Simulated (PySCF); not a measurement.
## Fm⁹³⁺ (fermium, charge +93) across methods

[He] 2s2 2p3, high-spin 4S determinant. Computed with PySCF 2.14 in an uncontracted even-tempered set (18 s from 89 bohr⁻², ratio 2.2; 13 p from 120 bohr⁻², ratio 2.2; 5 d from 420 bohr⁻², ratio 2.4; 5 f from 630 bohr⁻², ratio 2.4; 4 g from 950 bohr⁻², ratio 2.4), with scalar relativity by spin-free X2C-1e.

```json
{"method": "LDA", "E (hartree)": "-18466.00", "mean ε 2s α (eV)": "-38383.3", "mean ε 2s β (eV)": "-38240.7", "mean ε 2p α (eV)": "-33366.9", "Σ⟨r²⟩ (bohr²)": "0.01362", "⟨S²⟩": "3.750"}
{"method": "BHandHLYP", "E (hartree)": "-18482.31", "mean ε 2s α (eV)": "-38584.7", "mean ε 2s β (eV)": "-38368.6", "mean ε 2p α (eV)": "-33507.4", "Σ⟨r²⟩ (bohr²)": "0.01360", "⟨S²⟩": "3.750"}
{"method": "PBE", "E (hartree)": "-18483.86", "mean ε 2s α (eV)": "-38415.1", "mean ε 2s β (eV)": "-38272.3", "mean ε 2p α (eV)": "-33377.7", "Σ⟨r²⟩ (bohr²)": "0.01361", "⟨S²⟩": "3.750"}
{"method": "UHF", "E (hartree)": "-18479.15262", "mean ε 2s α (eV)": "-38751.1", "mean ε 2s β (eV)": "-38459.4", "mean ε 2p α (eV)": "-33633.6", "Σ⟨r²⟩ (bohr²)": "0.01360", "⟨S²⟩": "3.750"}
{"method": "r2SCAN", "E (hartree)": "-18482.47", "mean ε 2s α (eV)": "-38465.7", "mean ε 2s β (eV)": "-38283.3", "mean ε 2p α (eV)": "-33409.2", "Σ⟨r²⟩ (bohr²)": "0.01360", "⟨S²⟩": "3.750"}
{"method": "M06", "E (hartree)": "-18483.58", "mean ε 2s α (eV)": "-38519.6", "mean ε 2s β (eV)": "-38328.0", "mean ε 2p α (eV)": "-33449.9", "Σ⟨r²⟩ (bohr²)": "0.01360", "⟨S²⟩": "3.750"}
```

(1) Estimate the same row for PBE0.

Spin-orbit coupling, which splits the p, d and f shells strongly at this Z, is absent. Spin-orbit coupling is strong in this species (close to jj coupling), so the high-spin LS determinant is a model state, not a physical level.

Results:

(1) E (hartree) = -18482.73; mean ε 2s α (eV) = -38499.4; mean ε 2s β (eV) = -38319.6; mean ε 2p α (eV) = -33442.0; Σ⟨r²⟩ (bohr²) = 0.01361; ⟨S²⟩ = 3.750.
